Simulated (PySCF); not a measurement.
# Substituent effects on chemical shifts

Parent skeleton `[CH3:1][SiH2:2][O:3][SiH2:4][CH3:5]`; one hydrogen on atom 2 is replaced by X. Hydrogens on one atom are averaged.

Calculated, not measured (PySCF 2.14): shielding tensors at PBE0/pcSseg-1 (GIAO), GFN2-xTB structure. Gas phase, one computed conformer, equivalent nuclei averaged, relativity neglected.

Referencing at the same level of theory: $^{13}$C (σref 186.93) and $^{29}$Si (σref 349.16) and $^{1}$H (σref 31.72) against TMS; $^{17}$O (σref 336.08) against H2O.

Parent (X = H): C1 0.8, Si2 -24.0, O3 29.5, Si4 -24.0, C5 0.8, H(C1) 0.25, H(Si2) 5.23, H(Si4) 5.23, H(C5) 0.25 ppm. Effects are Δδ = δ(X) − δ(H), positive for deshielding.

(1) Order these by the shift of Si2, most shielded first.
A. X = CHF2
B. X = COCH3
C. X = propynyl
D. X = Cl
E. X = OiPr
F. X = CH2F

(2) Order these by the shift of H(Si2), most shielded first.
A. X = CHF2
B. X = Cl
C. X = CH2F

Answers

(1) C (-13.9 ppm), B (-11.0 ppm), E (-8.6 ppm), A (+3.2 ppm), F (+7.5 ppm), D (+13.4 ppm).

(2) A (-0.21 ppm), C (+0.01 ppm), B (+0.26 ppm).

Experimental scales use liquid or dissolved standards, which lie at an offset from isolated H2O (liquid H2O: subtract about 36 ppm).

Run times: 10 timed runs behind this (PBE0/pcSseg-1 NMR shielding; inputs of 15 to 25 atoms) took 11 s to 2.3 min of wall time each (median 34 s), on one thread of various Arm Neoverse and Intel Xeon processors (where recorded). Some hosts were shared with other jobs.
